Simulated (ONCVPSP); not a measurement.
Building the ONCV potential for Am (Z = 95) (PBE, scalar-relativistic).

The input file (ONCVPSP 4.0.1):

```
# ATOM AND REFERENCE CONFIGURATION
# atsym  z   nc   nv     iexc    psfile
  Am 95.00   13    5        4      upf
#
#   n    l    f
    1    0    2.00
    2    0    2.00
    2    1    6.00
    3    0    2.00
    3    1    6.00
    3    2   10.00
    4    0    2.00
    4    1    6.00
    4    2   10.00
    4    3   14.00
    5    0    2.00
    5    1    6.00
    5    2   10.00
    5    3    7.00
    6    0    2.00
    6    1    6.00
    7    0    1.75
    7    1    0.25
#
# PSEUDOPOTENTIAL AND OPTIMIZATION
# lmax
    3
#
#   l,   rc,      ep,       ncon, nbas, qcut
    0    2.15    0.00    4    7    6.30
    1    2.30    0.00    4    8    5.80
    2    2.50    0.17    3    7    3.80
    3    1.10    0.00    3    8   11.10
#
# LOCAL POTENTIAL
# lloc, lpopt,  rc(5),   dvloc0
    4    5    0.95    1.00
#
# VANDERBILT-KLEINMAN-BYLANDER PROJECTORs
# l, nproj, debl
    0    3    3.10
    1    2    1.50
    2    1    1.30
    3    2    0.30
#
# MODEL CORE CHARGE
# icmod, fcfact, rcfact
    0    0.00    0.00
#
# LOG DERIVATIVE ANALYSIS
# epsh1, epsh2, depsh
   -3.00    5.00    0.02
#
# OUTPUT GRID
# rlmax, drl
    6.00    0.01
#
# TEST CONFIGURATIONS
# ncnf
    4
# nvcnf
#   n    l    f
    5
    5    3    7.00
    6    0    2.00
    6    1    6.00
    7    0    2.00
    7    1    0.00
#
    5
    5    3    7.00
    6    0    2.00
    6    1    6.00
    7    0    1.00
    7    1    0.00
#
    5
    5    3    7.00
    6    0    2.00
    6    1    6.00
    7    0    0.00
    7    1    0.00
#
    6
    5    3    6.00
    6    0    2.00
    6    1    6.00
    7    0    1.00
    7    1    0.00
    6    2    1.00
#
```

Command:

```bash
oncvpsp.x < Am.dat > Am.out
```

The program printed (shortened: citation, most of the input echo, consistency checks and plot data are left out):

```
ONCVPSP  (Optimized Norm-Conservinng Vanderbilt PSeudopotential)
scalar-relativistic version 4.0.1

#   n    l    f        energy (Ha)
    1    0    2.00    -4.6179865E+03
    2    0    2.00    -8.7413701E+02
    2    1    6.00    -7.1692389E+02
    3    0    2.00    -2.2295687E+02
    3    1    6.00    -1.7969082E+02
    3    2   10.00    -1.4421008E+02
    4    0    2.00    -5.7857049E+01
    4    1    6.00    -4.3755351E+01
    4    2   10.00    -3.0270205E+01
    4    3   14.00    -1.6209896E+01
    5    0    2.00    -1.2994037E+01
    5    1    6.00    -8.5690965E+00
    5    2   10.00    -4.1003573E+00
    5    3    7.00    -1.0836984E-01
    6    0    2.00    -1.8836153E+00
    6    1    6.00    -8.5591373E-01
    7    0    1.75    -1.5237541E-01
    7    1    0.25    -4.2092362E-02

Reference configufation results
  iterations    32
  all-electron total energy (Ha)   -3.03903952D+04

Begin loop to  construct optimized pseudo wave functions
and semi-local pseudopoentials for all angular momenta

   Wellstate for l =  0  n =  9
     eigenvalue =   2.9476
     asymptotic potential =   3.4476
     half-point radius =  3.9712

Calculating optimized projector #   1

 for l=   0

    Fraction of norm inside rc  0.943157
    Optimizing pswf for qcut=   6.31 a_B^-1,  ecut=  19.88 Ha
    Residual kinetic energy error=  4.73D-07 Ha

    Energy error per electron        Cutoff
         Ha          eV             Ha
         0.01000     0.27211       10.24
         0.00100     0.02721       13.19
         0.00010     0.00272       15.49
         0.00001     0.00027       17.38

Calculating optimized projector #   2

 for l=   0

    Fraction of norm inside rc  0.055774
    Optimizing pswf for qcut=   6.31 a_B^-1,  ecut=  19.88 Ha
    Residual kinetic energy error=  4.61D-07 Ha

    Energy error per electron        Cutoff
         Ha          eV             Ha
         0.01000     0.27211        8.00
         0.00100     0.02721       12.01
         0.00010     0.00272       15.03
         0.00001     0.00027       17.23

Calculating optimized projector #   3

 for l=   0

    Fraction of norm inside rc  0.128803
    Optimizing pswf for qcut=   6.31 a_B^-1,  ecut=  19.88 Ha
    Residual kinetic energy error=  2.71D-05 Ha

    Energy error per electron        Cutoff
         Ha          eV             Ha
         0.01000     0.27211       12.63
         0.00100     0.02721       15.98
         0.00010     0.00272       18.79
         0.00001     0.00027       24.18

Calculating optimized projector #   1

 for l=   1

    Fraction of norm inside rc  0.841180
    Optimizing pswf for qcut=   5.80 a_B^-1,  ecut=  16.80 Ha
    Residual kinetic energy error=  2.04D-06 Ha

    Energy error per electron        Cutoff
         Ha          eV             Ha
         0.01000     0.27211        6.15
         0.00100     0.02721       11.01
         0.00010     0.00272       13.51
         0.00001     0.00027       15.63

Calculating optimized projector #   2

 for l=   1

    Fraction of norm inside rc  0.022881
    Optimizing pswf for qcut=   5.80 a_B^-1,  ecut=  16.80 Ha
    Residual kinetic energy error=  4.22D-07 Ha

    Energy error per electron        Cutoff
         Ha          eV             Ha
         0.01000     0.27211        2.46
         0.00100     0.02721        4.87
         0.00010     0.00272       11.28
         0.00001     0.00027       13.96

WARNING wellstate: moderately localized bound state found for n= 6 l=  2
WARNING scattering state with energy  0.05000000
WARNING will be used for the first projector

   Wellstate for l =  2  n =  7
     eigenvalue =   0.0500
     asymptotic potential =   0.5500
     half-point radius = 24.6244

Calculating optimized projector #   1

 for l=   2

    Fraction of norm inside rc  0.059481
    Optimizing pswf for qcut=   3.80 a_B^-1,  ecut=   7.21 Ha
    Residual kinetic energy error=  2.95D-06 Ha

    Energy error per electron        Cutoff
         Ha          eV             Ha
         0.01000     0.27211        2.43
         0.00100     0.02721        4.13
         0.00010     0.00272        5.49
         0.00001     0.00027        6.77

   Wellstate for l =  3  n =  6
     eigenvalue =   0.1916
     asymptotic potential =   0.6916
     half-point radius = 12.5923

Calculating optimized projector #   1

 for l=   3

    Fraction of norm inside rc  0.423968
    Optimizing pswf for qcut=  11.11 a_B^-1,  ecut=  61.67 Ha
    Residual kinetic energy error=  4.71D-04 Ha

    Energy error per electron        Cutoff
         Ha          eV             Ha
         0.01000     0.27211       48.71
         0.00100     0.02721       58.31
         0.00010     0.00272      164.33
         0.00001     0.00027      334.85

Calculating optimized projector #   2

 for l=   3

    Fraction of norm inside rc  0.009587
    Optimizing pswf for qcut=  11.11 a_B^-1,  ecut=  61.67 Ha
    Residual kinetic energy error=  1.16D-05 Ha

    Energy error per electron        Cutoff
         Ha          eV             Ha
         0.01000     0.27211       27.41
         0.00100     0.02721       42.03
         0.00010     0.00272       52.99
         0.00001     0.00027       63.05

Construct Vanderbilt / Kleinmman-Bylander projectors

B matrix Hermiticity error, ll=   0
   1   2    1.7435E-04
   1   3    6.3911E-04
   2   3   -1.5024E-04

  Orthonormal projector coefficients  1.9505E+01  3.9395E+00  5.8234E-01

B matrix Hermiticity error, ll=   1
   1   2    3.8621E-05

  Orthonormal projector coefficients  1.2731E+01  8.2320E-01

B matrix Hermiticity error, ll=   3
   1   2    1.7618E-05

  Orthonormal projector coefficients -6.3967E+01  4.7359E+00

Pseudoatom total energy  -82.894382

Diagnostic tests using Vanderbilt-Kleinman-Bylander pseudopotentials
  1 or more projectors used as specified by nproj input data

   l    rcore       rmatch      e in        delta e   norm test  slope test

   0   2.1522105   2.2175563  -1.8836153   0.0000015   1.0001731   1.0001677
   0   2.1522105   2.2175563  -0.1523754   0.0000019   1.0000320   1.0000265
   0   2.1522105   2.2175563   2.9476246   0.0000291   1.0003469   1.0003469

   1   2.3123870   2.3825961  -0.8559137  -0.0000009   1.0001043   1.0001103
   1   2.3123870   2.3825961  -0.0420924   0.0000007   1.0000316   1.0000273

   2   2.5143878   2.5907300   0.0500000   0.0000071   1.0000018   1.0000018

   3   1.1013134   1.1347516  -0.1083698  -0.0001417   1.0001493   0.9992634
   3   1.1013134   1.1347516   0.1916302  -0.0004825   1.0004752   1.0004752

 Testing for bound ghosts
   n   l    E NL Schr. Eq   E Basis Diag.   E Cutoff

       0                      -17.194141     57.12  WARNING - GHOST(-)
   1   0       -1.883614       -1.883612     57.12
   2   0       -0.152374       -0.120058     57.12

       1                       -6.488613     56.78  WARNING - GHOST(-)
   2   1       -0.855915       -0.855905     56.78
   3   1       -0.042092        0.041186     56.78

       2                       -2.482886     29.05  WARNING - GHOST(-)
   3   2       -0.054683       -0.045067     29.05

   4   3       -0.108512       -0.081924    319.69

 Testing for highly-localized positive-energy ghosts
       l    <radius>/rc     E Basis Diag.   E Cutoff

       0        0.817608       12.170291     57.12  WARNING - GHOST(+)

       3        0.742072      163.015240    319.69  WARNING - GHOST(+)

Test configuration 0

   n   l     f        eae           eps        diff
   1   0  2.0000-4617.98648183
   2   0  2.0000 -874.13701230
   2   1  6.0000 -716.92389208
   3   0  2.0000 -222.95687186
   3   1  6.0000 -179.69082194
   3   2 10.0000 -144.21007668
   4   0  2.0000  -57.85704859
   4   1  6.0000  -43.75535142
   4   2 10.0000  -30.27020523
   4   3 14.0000  -16.20989553
   5   0  2.0000  -12.99403661
   5   1  6.0000   -8.56909650
   5   2 10.0000   -4.10035728
   5   3  7.0000   -0.10836984   -0.10851156   -1.42D-04
   6   0  2.0000   -1.88361533   -1.88361386    1.47D-06
   6   1  6.0000   -0.85591373   -0.85591465   -9.19D-07
   7   0  1.7500   -0.15237541   -0.15237354    1.87D-06
   7   1  0.2500   -0.04209236   -0.04209170    6.62D-07

    Total energies and differences
      AE_ref= -3.03903952D+04  AE_tst= -3.03903952D+04  dif=  0.00D+00
      PS_ref= -8.28943822D+01  PS_tst= -8.28943822D+01  dif=  2.70D-13
      PSP excitation error= -2.70D-13

Test configuration 1

   n   l     f        eae           eps        diff
   1   0  2.0000-4617.97114484
   2   0  2.0000 -874.12183185
   2   1  6.0000 -716.90870988
   3   0  2.0000 -222.94182834
   3   1  6.0000 -179.67577888
   3   2 10.0000 -144.19502861
   4   0  2.0000  -57.84196887
   4   1  6.0000  -43.74026763
   4   2 10.0000  -30.25512261
   4   3 14.0000  -16.19482885
   5   0  2.0000  -12.97892334
   5   1  6.0000   -8.55394352
   5   2 10.0000   -4.08512119
   5   3  7.0000   -0.09295913   -0.09309028   -1.31D-04
   6   0  2.0000   -1.86776782   -1.86778872   -2.09D-05
   6   1  6.0000   -0.84007027   -0.84009454   -2.43D-05
   7   0  2.0000   -0.14248100   -0.14248007    9.27D-07

    Total energies and differences
      AE_ref= -3.03903952D+04  AE_tst= -3.03904224D+04  dif= -2.72D-02
      PS_ref= -8.28943822D+01  PS_tst= -8.29216429D+01  dif= -2.73D-02
      PSP excitation error=  1.89D-05

Test configuration 2

   n   l     f        eae           eps        diff
   1   0  2.0000-4618.20201484
   2   0  2.0000 -874.35166098
   2   1  6.0000 -717.13857412
   3   0  2.0000 -223.17071999
   3   1  6.0000 -179.90466901
   3   2 10.0000 -144.42394926
   4   0  2.0000  -58.07100566
   4   1  6.0000  -43.96932587
   4   2 10.0000  -30.48417082
   4   3 14.0000  -16.42377823
   5   0  2.0000  -13.20805925
   5   1  6.0000   -8.78331328
   5   2 10.0000   -4.31496835
   5   3  7.0000   -0.32360477   -0.32379253   -1.88D-04
   6   0  2.0000   -2.10064463   -2.10056763    7.70D-05
   6   1  6.0000   -1.07297196   -1.07292984    4.21D-05
   7   0  1.0000   -0.33198694   -0.33197249    1.45D-05

    Total energies and differences
      AE_ref= -3.03903952D+04  AE_tst= -3.03901875D+04  dif=  2.08D-01
      PS_ref= -8.28943822D+01  PS_tst= -8.26865407D+01  dif=  2.08D-01
      PSP excitation error= -1.54D-04

Test configuration 3

   n   l     f        eae           eps        diff
   1   0  2.0000-4618.47040892
   2   0  2.0000 -874.61854789
   2   1  6.0000 -717.40550057
   3   0  2.0000 -223.43631164
   3   1  6.0000 -180.17025589
   3   2 10.0000 -144.68957871
   4   0  2.0000  -58.33676265
   4   1  6.0000  -44.23510238
   4   2 10.0000  -30.74992767
   4   3 14.0000  -16.68940170
   5   0  2.0000  -13.47382643
   5   1  6.0000   -9.04933768
   5   2 10.0000   -4.58150924
   5   3  7.0000   -0.58997713   -0.59022995   -2.53D-04
   6   0  2.0000   -2.37007520   -2.36986410    2.11D-04
   6   1  6.0000   -1.34045062   -1.34026353    1.87D-04

    Total energies and differences
      AE_ref= -3.03903952D+04  AE_tst= -3.03897511D+04  dif=  6.44D-01
      PS_ref= -8.28943822D+01  PS_tst= -8.22498470D+01  dif=  6.45D-01
      PSP excitation error= -4.28D-04

Test configuration 4

psatom: WARNING lschvkbb convergence error n,l,iter=   3   1   5
ea(ii),et,emin,emax -4.994699E-02 -5.494169E-02 -5.494169E-02 -5.494169E-02
run_config: WARNING for fully non-local PS atom, stg. 1
 WARNING no output for configuration 5
```

Note: ghosts flagged at negative energy: s at -467.9 eV, p at -176.6 eV, d at -67.6 eV; GHOST(+) flagged for s at 331.2 eV. A true bound ghost makes a file unfit for plane-wave use.

The run took about 6.7 s on one core of a shared server CPU.
